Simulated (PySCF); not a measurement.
C4H11NSi, SMILES C[SiH2]N=C(C)C.

Coordinates come from a B3LYP-D3(BJ)/def2-SVP optimisation. The geometry has at least one imaginary mode, so it is a saddle point at that level. The structure was generated by enumeration, and PubChem lists no compound with its InChIKey, so it may never have been made. The values are those of a single conformer.

The numbers are results of PySCF with B3LYP-D3(BJ)/def2-SVP, not measurements.

Frequencies are harmonic and unscaled.

Computed normal modes with their intensities:
```json
[
 {"mode": "1", "ν (cm⁻¹)": "65i", "IR (km/mol)": "0.2", "moving atoms (share of kinetic energy)": "H 97 %"},
 {"mode": "2", "ν (cm⁻¹)": "26", "IR (km/mol)": "2.5", "moving atoms (share of kinetic energy)": "C 37 %, H 36 %, Si 19 %"},
 {"mode": "3", "ν (cm⁻¹)": "119", "IR (km/mol)": "1.6", "moving atoms (share of kinetic energy)": "C 46 %, H 28 %, N 16 %, Si 11 %"},
 {"mode": "4", "ν (cm⁻¹)": "133", "IR (km/mol)": "0.6", "moving atoms (share of kinetic energy)": "H 71 %, N 16 %, C 13 %"},
 {"mode": "5", "ν (cm⁻¹)": "171", "IR (km/mol)": "1.4", "moving atoms (share of kinetic energy)": "H 84 %"},
 {"mode": "6", "ν (cm⁻¹)": "209", "IR (km/mol)": "0.1", "moving atoms (share of kinetic energy)": "H 68 %, N 25 %"},
 {"mode": "7", "ν (cm⁻¹)": "224", "IR (km/mol)": "1.7", "moving atoms (share of kinetic energy)": "C 46 %, H 27 %, Si 21 %"},
 {"mode": "8", "ν (cm⁻¹)": "377", "IR (km/mol)": "0.6", "moving atoms (share of kinetic energy)": "C 44 %, H 36 %, Si 14 %"},
 {"mode": "9", "ν (cm⁻¹)": "473", "IR (km/mol)": "2.7", "moving atoms (share of kinetic energy)": "C 49 %, H 27 %, N 13 %, Si 11 %"},
 {"mode": "10", "ν (cm⁻¹)": "486", "IR (km/mol)": "12.3", "moving atoms (share of kinetic energy)": "H 77 %, C 16 %"},
 {"mode": "11", "ν (cm⁻¹)": "515", "IR (km/mol)": "3.7", "moving atoms (share of kinetic energy)": "H 53 %, C 30 %, N 15 %"},
 {"mode": "12", "ν (cm⁻¹)": "658", "IR (km/mol)": "32.9", "moving atoms (share of kinetic energy)": "C 35 %, H 34 %, N 23 %, Si 8 %"},
 {"mode": "13", "ν (cm⁻¹)": "710", "IR (km/mol)": "38.5", "moving atoms (share of kinetic energy)": "H 80 %, N 10 %"},
 {"mode": "14", "ν (cm⁻¹)": "720", "IR (km/mol)": "31.6", "moving atoms (share of kinetic energy)": "C 38 %, Si 24 %, H 21 %, N 16 %"},
 {"mode": "15", "ν (cm⁻¹)": "763", "IR (km/mol)": "70.7", "moving atoms (share of kinetic energy)": "H 62 %, C 16 %, Si 14 %, N 8 %"},
 {"mode": "16", "ν (cm⁻¹)": "858", "IR (km/mol)": "3.2", "moving atoms (share of kinetic energy)": "C 44 %, H 34 %, N 19 %"},
 {"mode": "17", "ν (cm⁻¹)": "888", "IR (km/mol)": "34.1", "moving atoms (share of kinetic energy)": "H 78 %, C 17 %"},
 {"mode": "18", "ν (cm⁻¹)": "908", "IR (km/mol)": "0.7", "moving atoms (share of kinetic energy)": "H 81 %, C 19 %"},
 {"mode": "19", "ν (cm⁻¹)": "925", "IR (km/mol)": "337.6", "moving atoms (share of kinetic energy)": "H 75 %, C 14 %, Si 10 %"},
 {"mode": "20", "ν (cm⁻¹)": "943", "IR (km/mol)": "56.5", "moving atoms (share of kinetic energy)": "H 76 %, C 20 %"},
 {"mode": "21", "ν (cm⁻¹)": "950", "IR (km/mol)": "113.9", "moving atoms (share of kinetic energy)": "H 81 %, C 11 %"},
 {"mode": "22", "ν (cm⁻¹)": "1085", "IR (km/mol)": "2.9", "moving atoms (share of kinetic energy)": "H 50 %, C 49 %"},
 {"mode": "23", "ν (cm⁻¹)": "1095", "IR (km/mol)": "17.5", "moving atoms (share of kinetic energy)": "H 51 %, C 29 %, N 18 %"},
 {"mode": "24", "ν (cm⁻¹)": "1233", "IR (km/mol)": "41.1", "moving atoms (share of kinetic energy)": "C 67 %, H 31 %"},
 {"mode": "25", "ν (cm⁻¹)": "1272", "IR (km/mol)": "26.8", "moving atoms (share of kinetic energy)": "H 78 %, C 22 %"},
 {"mode": "26", "ν (cm⁻¹)": "1369", "IR (km/mol)": "23.9", "moving atoms (share of kinetic energy)": "H 79 %, C 21 %"},
 {"mode": "27", "ν (cm⁻¹)": "1373", "IR (km/mol)": "17.1", "moving atoms (share of kinetic energy)": "H 71 %, C 29 %"},
 {"mode": "28", "ν (cm⁻¹)": "1431", "IR (km/mol)": "3.0", "moving atoms (share of kinetic energy)": "H 96 %"},
 {"mode": "29", "ν (cm⁻¹)": "1434", "IR (km/mol)": "19.0", "moving atoms (share of kinetic energy)": "H 95 %"},
 {"mode": "30", "ν (cm⁻¹)": "1435", "IR (km/mol)": "3.3", "moving atoms (share of kinetic energy)": "H 96 %"},
 {"mode": "31", "ν (cm⁻¹)": "1453", "IR (km/mol)": "3.4", "moving atoms (share of kinetic energy)": "H 96 %"},
 {"mode": "32", "ν (cm⁻¹)": "1455", "IR (km/mol)": "6.2", "moving atoms (share of kinetic energy)": "H 92 %, C 8 %"},
 {"mode": "33", "ν (cm⁻¹)": "1459", "IR (km/mol)": "11.6", "moving atoms (share of kinetic energy)": "H 96 %"},
 {"mode": "34", "ν (cm⁻¹)": "1759", "IR (km/mol)": "338.3", "moving atoms (share of kinetic energy)": "C 57 %, N 40 %"},
 {"mode": "35", "ν (cm⁻¹)": "2167", "IR (km/mol)": "160.7", "moving atoms (share of kinetic energy)": "H 96 %"},
 {"mode": "36", "ν (cm⁻¹)": "2172", "IR (km/mol)": "117.2", "moving atoms (share of kinetic energy)": "H 98 %"},
 {"mode": "37", "ν (cm⁻¹)": "3018", "IR (km/mol)": "9.1", "moving atoms (share of kinetic energy)": "H 97 %"},
 {"mode": "38", "ν (cm⁻¹)": "3028", "IR (km/mol)": "4.8", "moving atoms (share of kinetic energy)": "H 97 %"},
 {"mode": "39", "ν (cm⁻¹)": "3031", "IR (km/mol)": "3.8", "moving atoms (share of kinetic energy)": "H 97 %"},
 {"mode": "40", "ν (cm⁻¹)": "3084", "IR (km/mol)": "10.7", "moving atoms (share of kinetic energy)": "H 91 %, C 9 %"},
 {"mode": "41", "ν (cm⁻¹)": "3103", "IR (km/mol)": "4.0", "moving atoms (share of kinetic energy)": "H 91 %, C 9 %"},
 {"mode": "42", "ν (cm⁻¹)": "3124", "IR (km/mol)": "7.8", "moving atoms (share of kinetic energy)": "H 91 %, C 9 %"},
 {"mode": "43", "ν (cm⁻¹)": "3126", "IR (km/mol)": "5.3", "moving atoms (share of kinetic energy)": "H 91 %, C 9 %"},
 {"mode": "44", "ν (cm⁻¹)": "3130", "IR (km/mol)": "17.0", "moving atoms (share of kinetic energy)": "H 90 %, C 10 %"},
 {"mode": "45", "ν (cm⁻¹)": "3158", "IR (km/mol)": "7.9", "moving atoms (share of kinetic energy)": "H 91 %, C 9 %"}
]
```
